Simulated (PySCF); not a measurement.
Gas-phase reaction: 3 SnHCl + NH3 + 3 Cl → 3 SnH2Cl2 + N

Computed with PySCF (xtb for GFN2) and rigid-rotor harmonic-oscillator thermochemistry at 1 bar. † marks an energy on the PBE0/def2-TZVP geometry and frequencies; other levels use their own. MP2 and CCSD(T) freeze the core. Open shells (unrestricted): Cl (multiplicity 2, electronic degeneracy 6), N (multiplicity 4); the rest are closed-shell singlets. GFN2 has no spin-polarisation term. Spin-orbit splitting is ignored; it lowers the true energy and changes the entropy of Cl. Sn: scalar-relativistic def2 core potential, no spin-orbit coupling. SnHCl, SnH2Cl2: computed as isolated molecules; such fragments, hydroxides, amides, oligomers or adducts are transient or little studied in the gas. MP2 isn't extrapolated to the basis-set limit; its ΔH°(298 K) is -496.4 kJ in def2-SVP and -482.6 kJ in def2-TZVPP. CCSD(T) isn't extrapolated to the basis-set limit; its ΔH°(298 K) is -445.9 kJ in def2-SVP and -464.4 kJ in def2-TZVPP. The harmonic model lacks anharmonicity and excited electronic states, which grow with temperature; levels with a mode under 35 cm⁻¹ are left out. Soft modes under 120 cm⁻¹ make the harmonic entropy rough for SnH2Cl2.

| level | ΔE electronic, kJ | ΔH°(298 K), kJ | ΔS°(298 K), J/K | ΔG°(1400 K), kJ |
|---|---|---|---|---|
| CCSD(T)/def2-SVP† | -425 | -446 | -422 | 117 |
| GFN2-xTB | 342 | 311 | -408 | 849 |
| MP2/def2-TZVPP† | -462 | -483 | -422 | 81 |
| PBE/def2-SVP | -374 | -394 | -419 | 164 |
| PBE/def2-TZVP† | -367 | -388 | -422 | 175 |
| PBE0/def2-QZVP† | -417 | -437 | -422 | 126 |
| PBE0/def2-SVP† | -416 | -437 | -422 | 126 |
| LDA/def2-TZVP† | -489 | -510 | -422 | 54 |
| ωB97M-V/def2-TZVP† | -447 | -467 | -422 | 96 |
| ωB97X-V/def2-TZVP† | -465 | -486 | -422 | 77 |
ΔH° is lowest at LDA/def2-TZVP† and highest at GFN2-xTB. No reference value is set beside these.
